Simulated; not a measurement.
One change: `C=C[NH][GaH2]` becomes `C=C[NH][GeH2][F]`.

PBE0-D4/def2-TZVP geometries, multiplicity 1. Each molecule was computed in one conformer, which needn't be the lowest.

Scalar relativity is left out up to krypton.

```json
{"property": "size of the dipole moment (PBE/def2-TZVPP) / D", "`C=C[NH][GaH2]`": "0.73"}
{"property": "HOMO–LUMO gap (ωB97M-V/def2-TZVPP) / eV", "`C=C[NH][GaH2]`": "8.65"}
{"property": "LUMO energy (B3LYP/def2-TZVPP) / eV", "`C=C[NH][GaH2]`": "-1.48"}
{"property": "HOMO–LUMO gap (PBE/def2-TZVPP) / eV", "`C=C[NH][GaH2]`": "3.10"}
{"property": "LUMO energy (PBE/def2-TZVPP) / eV", "`C=C[NH][GaH2]`": "-1.98"}
{"property": "HOMO energy (B3LYP/def2-TZVPP) / eV", "`C=C[NH][GaH2]`": "-5.88"}
```

(1) What does the change do to each property? (Best estimate.)

Results:

(1) Computed: 
| property | `C=C[NH][GeH2][F]` | shift |
| --- | --- | --- |
| size of the dipole moment (PBE/def2-TZVPP) / D | 1.93 | 1.20 |
| HOMO–LUMO gap (ωB97M-V/def2-TZVPP) / eV | 10.70 | 2.05 |
| LUMO energy (B3LYP/def2-TZVPP) / eV | 0.05 | 1.53 |
| HOMO–LUMO gap (PBE/def2-TZVPP) / eV | 4.59 | 1.49 |
| LUMO energy (PBE/def2-TZVPP) / eV | -0.63 | 1.35 |
| HOMO energy (B3LYP/def2-TZVPP) / eV | -6.12 | -0.24 |

With PBE0 the HOMO falls by 0.27 eV and the LUMO rises by 1.53 eV, so the gap widens by about 1.80 eV. PBE moves the HOMO by -0.15 eV and ωB97M-V by -0.34 eV. Dipoles are sizes alone; their direction can turn.

B3LYP here is the variant with VWN-RPA as its local correlation; programs differ in this.

Positive LUMOs are unbound, so they and the gaps depend on the basis.

Wall-clock times of runs on species here (10 to 11 atoms): PBE0-D4/def2-TZVPP single point (2 runs), 3.1 to 3.7 s each; B97M-V/def2-TZVPP single point, 9 s; wB97M-V/def2-TZVPP single point (2 runs), 10 to 13 s each; PBE0-D4/def2-TZVP relaxation (2 runs), 22 to 32 s each; PBE0-D4/def2-TZVP vibrational analysis, 2.2 min. They ran on 4 threads of Arm Neoverse V1 (where recorded). Some hosts were shared with other jobs. The program was a development build.
